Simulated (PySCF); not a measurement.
Compound: Ga(TeMe2)Et3, C₈H₂₁GaTe.
Bonds: Ga1–Te2, Ga1–C11, Ga1–C18, Ga1–C25, Te2–C3, Te2–C4, C11–C12, C18–C19, C25–C26. Hydrogens: H5, H6, H7 on C3; H8, H9, H10 on C4; H13, H14 on C11; H15, H16, H17 on C12; H20, H21 on C18; H22, H23, H24 on C19; H27, H28 on C25; H29, H30, H31 on C26.

Computed by this run: PBE0-D3(BJ)/def2-SVP geometry optimisation, gas phase, def2 core potentials past Kr (PySCF); density fitting, grid level 1; the optimiser is geomeTRIC in internal coordinates, started from a GFN2-xTB structure with every atom displaced at random (about 0.03 Å).

Step 0: E = -68279.5580 eV
```
atom  x, y, z in Å  |  force x, y, z in eV/Å
Ga1    -0.0609    0.0146   -0.6315   -1.381   1.133  -0.518
Te2    -0.2527    0.0448    2.2366    0.492  -0.491  -0.285
C3      1.5646    1.1146    2.4481    1.822  -0.800   0.266
C4      0.8304   -1.8560    2.1866   -3.568  -0.934   1.233
H5      2.2830    0.8494    1.6251   -0.710   0.124   0.485
H6      2.0712    0.8793    3.4166   -0.452  -0.117  -0.443
H7      1.4443    2.1786    2.4517   -0.500   1.021  -0.203
H8      1.3433   -1.9440    1.2604    0.839  -0.139  -0.906
H9      1.3830   -1.9531    3.1111    0.664   0.035   0.201
H10    -0.0426   -2.6372    2.2597    1.622   1.204  -0.369
C11     1.8854    0.0730   -1.0210   -1.292   2.553  -2.434
C12     2.1072   -0.2011   -2.5247   -1.655   1.774   0.414
H13     2.4038   -0.6343   -0.5127    1.977  -2.539   2.164
H14     2.3186    1.0652   -0.8058   -0.064  -0.067   0.275
H15     3.1293   -0.2321   -2.8339    1.231   0.090  -0.214
H16     1.6659   -1.1357   -2.7773   -0.532  -1.271  -0.520
H17     1.5743    0.5829   -3.1451    0.530  -0.648   0.380
C18    -1.1668    1.8743   -1.0093    0.264  -2.024  -0.996
C19    -1.8638    2.4475    0.1844    2.689   1.380  -1.473
H20    -1.9554    1.6902   -1.8016    0.685  -0.150   0.504
H21    -0.4951    2.6037   -1.4721    0.342   0.155  -0.006
H22    -2.3796    3.3146   -0.1265   -0.976   1.629  -0.200
H23    -2.5514    1.7990    0.5406   -2.573  -2.502   1.730
H24    -1.1580    2.7503    0.9438    0.358   0.139   0.781
C25    -1.1155   -1.7074   -0.9360   -1.413   1.335   1.639
C26    -2.5582   -1.6270   -0.2480    2.473  -3.135  -1.611
H27    -0.6050   -2.6065   -0.5763    0.160  -0.183  -0.103
H28    -1.3070   -1.7807   -1.9906    0.165  -0.265  -1.059
H29    -3.0614   -2.6185   -0.4440    0.042   0.847   0.335
H30    -2.4355   -1.5054    0.7919   -0.043   0.120   1.856
H31    -3.1568   -0.8534   -0.6068   -1.198   1.727  -0.924
```

Step 1: E = -68280.7533 eV
```
atom  x, y, z in Å  |  force x, y, z in eV/Å
Ga1    -0.1048    0.0372   -0.6549   -0.283   0.267  -0.047
Te2    -0.2396    0.0446    2.2086    0.259  -0.046  -0.134
C3      1.5673    1.1739    2.4409    0.331   0.169   0.198
C4      0.7834   -1.8458    2.2003   -0.396   0.043   0.265
H5      2.2592    0.9271    1.6268   -0.066  -0.038  -0.083
H6      2.0407    0.9382    3.4052   -0.118  -0.047  -0.009
H7      1.3555    2.2534    2.4159   -0.171  -0.107  -0.061
H8      1.3550   -1.9367    1.2709    0.186  -0.024   0.104
H9      1.3716   -1.9274    3.1215    0.238  -0.004  -0.133
H10    -0.0039   -2.6068    2.2350   -0.054  -0.114  -0.105
C11     1.8550    0.0737   -1.0382   -0.022  -0.115  -0.370
C12     2.0631   -0.1924   -2.5412   -0.100   0.030   0.272
H13     2.4060   -0.6856   -0.4611    0.078  -0.006   0.093
H14     2.2783    1.0597   -0.7835    0.025  -0.020   0.081
H15     3.1295   -0.2003   -2.8198    0.023  -0.017  -0.068
H16     1.6289   -1.1595   -2.8479    0.077  -0.008   0.017
H17     1.5697    0.5755   -3.1591    0.023   0.044  -0.016
C18    -1.1163    1.7528   -1.0030    0.004  -0.199   0.099
C19    -1.8095    2.3712    0.2159    0.113   0.223  -0.540
H20    -1.8676    1.5350   -1.7843   -0.020  -0.002   0.053
H21    -0.4166    2.4679   -1.4692   -0.012   0.080   0.099
H22    -2.3581    3.2944   -0.0448   -0.033  -0.006   0.050
H23    -2.5404    1.6794    0.6574   -0.029  -0.050   0.120
H24    -1.0855    2.6618    0.9965   -0.021  -0.045   0.066
C25    -1.1486   -1.6488   -0.9501   -0.507   0.296   0.416
C26    -2.5376   -1.5974   -0.2794    0.586  -0.236  -0.354
H27    -0.6182   -2.5492   -0.6053    0.153  -0.059  -0.150
H28    -1.3004   -1.7348   -2.0394    0.148  -0.145  -0.052
H29    -3.0900   -2.5341   -0.4549   -0.192   0.026   0.036
H30    -2.4544   -1.4739    0.8128   -0.115   0.060   0.055
H31    -3.1330   -0.7638   -0.6781   -0.106   0.050   0.098
```

Step 2: E = -68280.8269 eV
```
atom  x, y, z in Å  |  force x, y, z in eV/Å
Ga1    -0.1318    0.0557   -0.6439   -0.147   0.145   0.026
Te2    -0.1859    0.0034    2.2286    0.133  -0.153  -0.124
C3      1.6078    1.1505    2.4634    0.092   0.102   0.056
C4      0.8370   -1.8944    2.2267   -0.133   0.087   0.091
H5      2.2861    0.9199    1.6339    0.002  -0.005  -0.022
H6      2.0749    0.9111    3.4270   -0.020  -0.001   0.014
H7      1.3421    2.2174    2.4378   -0.035  -0.071  -0.014
H8      1.4352   -1.9781    1.3112    0.045   0.011   0.046
H9      1.4494   -1.9761    3.1334    0.052   0.020  -0.043
H10     0.0648   -2.6725    2.2422   -0.044  -0.038  -0.044
C11     1.8352    0.0736   -1.0298    0.003  -0.174  -0.045
C12     2.0530   -0.1856   -2.5243    0.052  -0.048   0.075
H13     2.3845   -0.6879   -0.4418   -0.057   0.091  -0.034
H14     2.2622    1.0542   -0.7594    0.018   0.005   0.035
H15     3.1227   -0.1946   -2.8017   -0.039  -0.005  -0.023
H16     1.6272   -1.1553   -2.8385    0.049   0.044   0.021
H17     1.5690    0.5860   -3.1441   -0.014   0.032  -0.028
C18    -1.1344    1.7622   -1.0168    0.022   0.026   0.065
C19    -1.8414    2.4406    0.1550   -0.049   0.022  -0.056
H20    -1.8792    1.5262   -1.7960   -0.023  -0.019  -0.049
H21    -0.4299    2.4716   -1.4856    0.002   0.001   0.002
H22    -2.3857    3.3583   -0.1417    0.034  -0.089   0.004
H23    -2.5828    1.7711    0.6288    0.077   0.063   0.003
H24    -1.1299    2.7536    0.9409   -0.022  -0.043   0.016
C25    -1.1685   -1.6345   -0.9369   -0.174   0.084   0.119
C26    -2.5554   -1.6152   -0.2911    0.115  -0.005  -0.053
H27    -0.6083   -2.5273   -0.6113    0.062   0.005  -0.044
H28    -1.2886   -1.7281   -2.0322    0.072  -0.063   0.007
H29    -3.1231   -2.5428   -0.4726   -0.059  -0.021  -0.029
H30    -2.5041   -1.4958    0.8074   -0.020   0.025  -0.041
H31    -3.1633   -0.7781   -0.6752    0.007  -0.028   0.071
```

Step 3: E = -68280.8420 eV
```
atom  x, y, z in Å  |  force x, y, z in eV/Å
Ga1    -0.1527    0.0699   -0.6446   -0.032   0.005   0.037
Te2    -0.1600   -0.0105    2.2156    0.044   0.064  -0.049
C3      1.6311    1.1501    2.4628   -0.058  -0.011  -0.008
C4      0.8493   -1.8985    2.2295    0.047  -0.054   0.013
H5      2.3129    0.9277    1.6334    0.009  -0.003   0.011
H6      2.0883    0.9157    3.4318    0.004   0.009   0.009
H7      1.3375    2.2075    2.4311    0.011   0.002   0.002
H8      1.4706   -1.9775    1.3288   -0.005  -0.013   0.004
H9      1.4619   -1.9763    3.1366   -0.026  -0.018   0.009
H10     0.0800   -2.6819    2.2261    0.018   0.006  -0.008
C11     1.8175    0.0670   -1.0261    0.002  -0.086   0.025
C12     2.0561   -0.1886   -2.5148    0.059  -0.008  -0.014
H13     2.3534   -0.6954   -0.4286   -0.049   0.043  -0.037
H14     2.2496    1.0424   -0.7422    0.007   0.004   0.004
H15     3.1278   -0.2013   -2.7833   -0.014   0.008   0.005
H16     1.6364   -1.1569   -2.8362    0.003   0.012   0.004
H17     1.5834    0.5861   -3.1419   -0.009  -0.008   0.001
C18    -1.1435    1.7698   -1.0193   -0.019   0.094  -0.027
C19    -1.8446    2.4566    0.1474   -0.067  -0.023   0.075
H20    -1.8886    1.5305   -1.7996    0.008   0.007  -0.007
H21    -0.4366    2.4762   -1.4898   -0.006  -0.012  -0.011
H22    -2.3876    3.3715   -0.1524    0.015  -0.031   0.001
H23    -2.5838    1.7946    0.6348    0.047   0.038  -0.036
H24    -1.1323    2.7660    0.9341   -0.002  -0.004  -0.014
C25    -1.1825   -1.6245   -0.9315    0.024   0.000  -0.029
C26    -2.5693   -1.6300   -0.3005   -0.082   0.001   0.041
H27    -0.5993   -2.5063   -0.6126    0.004   0.015   0.025
H28    -1.2792   -1.7271   -2.0289    0.007  -0.020   0.007
H29    -3.1366   -2.5580   -0.4933    0.015   0.006  -0.023
H30    -2.5330   -1.5148    0.7991    0.017  -0.010  -0.025
H31    -3.1876   -0.7948   -0.6720    0.028  -0.012   0.013
```

Task: Estimate the geometry and energy of step 4. (The exact step hangs on the optimiser's Hessian estimate; all steps are aligned on step 3, rigid shifts and turns removed.)

Result: E = -68280.8465 eV, largest force 0.084 eV/Å
```
atom  x, y, z in Å  |  force x, y, z in eV/Å
Ga1    -0.1640    0.0799   -0.6496   -0.040   0.026   0.001
Te2    -0.1475   -0.0122    2.2029    0.049  -0.028  -0.011
C3      1.6375    1.1529    2.4632   -0.053  -0.031  -0.006
C4      0.8607   -1.9079    2.2312    0.047   0.017  -0.012
H5      2.3281    0.9311    1.6409    0.012  -0.001   0.012
H6      2.0849    0.9235    3.4380    0.008   0.010   0.002
H7      1.3377    2.2080    2.4254    0.015   0.019   0.001
H8      1.4981   -1.9896    1.3420   -0.014   0.009  -0.010
H9      1.4601   -1.9894    3.1466   -0.038  -0.002   0.024
H10     0.0919   -2.6909    2.2128   -0.009   0.008   0.000
C11     1.8071    0.0610   -1.0288   -0.005  -0.006   0.003
C12     2.0620   -0.1952   -2.5143    0.034   0.009  -0.021
H13     2.3308   -0.7030   -0.4261   -0.023  -0.005  -0.007
H14     2.2440    1.0331   -0.7391    0.005  -0.001  -0.004
H15     3.1358   -0.2100   -2.7724    0.002   0.009   0.011
H16     1.6445   -1.1624   -2.8396   -0.009  -0.006  -0.001
H17     1.5970    0.5798   -3.1472   -0.007  -0.011   0.006
C18    -1.1532    1.7878   -1.0237    0.013   0.007  -0.019
C19    -1.8498    2.4716    0.1472   -0.019  -0.035   0.064
H20    -1.8997    1.5506   -1.8036    0.009   0.004   0.007
H21    -0.4460    2.4925   -1.4959    0.001  -0.009   0.000
H22    -2.3934    3.3858   -0.1488   -0.002   0.009  -0.003
H23    -2.5854    1.8097    0.6364    0.008   0.004  -0.023
H24    -1.1345    2.7772    0.9324    0.006   0.012  -0.013
C25    -1.1876   -1.6201   -0.9291    0.053  -0.007  -0.056
C26    -2.5753   -1.6406   -0.3019   -0.077   0.001   0.034
H27    -0.5934   -2.4934   -0.6065   -0.004   0.015   0.038
H28    -1.2762   -1.7312   -2.0263   -0.013  -0.009   0.004
H29    -3.1354   -2.5715   -0.5024    0.020   0.008  -0.011
H30    -2.5413   -1.5299    0.7977    0.017  -0.021  -0.006
H31    -3.1992   -0.8081   -0.6678    0.016   0.004  -0.007
```

The energy changes by -0.0045 eV. The first-order estimate −F·Δx gives -0.0069 eV and the mean of the old and new forces, exact on a quadratic surface, -0.0045 eV. The step makes an angle of 75° with the force vector and moves no atom by more than 0.033 Å.

The cost below is that of the whole optimisation. Time: 4.5 min wall, 11 min CPU; peak memory 2.3 GiB. Hardware: AMD EPYC 9R45, 2 threads, shared host with 96 logical CPUs at a one-minute load of 18.
